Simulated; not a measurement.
`CS[SiH2]BCl` + `N[SiH2]CO` → `CS[SiH2][SiH2]N` + `OCBCl`  (redistribution)

Program: an electronic-structure code. Geometries: PBE0-D4/def2-TZVP. ΔE: electronic, gas phase. CCSD(T)/CBS is the MP2 limit (def2-TZVPP, def2-QZVPP) plus CCSD(T) − MP2 in def2-TZVPP, frozen cores. DFT in def2-TZVPP. One conformer a species, not always the lowest.

```json
{"species": "`CS[SiH2]BCl`", "PBE0-D4 energy (Eh)": "-1214.05911"}
{"species": "`N[SiH2]CO`", "PBE0-D4 energy (Eh)": "-461.57450"}
{"species": "`CS[SiH2][SiH2]N`", "PBE0-D4 energy (Eh)": "-1075.08281"}
{"species": "`OCBCl`", "PBE0-D4 energy (Eh)": "-600.56750"}
```

Task: Work out ΔE.

Result: ΔE = (-1075.08281) + (-600.56750) − (-1214.05911) − (-461.57450) = -0.01670 Eh = -10.5 kcal/mol. CCSD(T)/CBS gives -8.6 kcal/mol.

Largest T1 diagnostic among the species: 0.012.

Wall times of runs on species here: PBE0-D4/def2-TZVP vibrational analysis (2 runs), 99 s to 3.1 min each. They ran on 2 threads of Arm Neoverse V1. Shared hosts; development build.
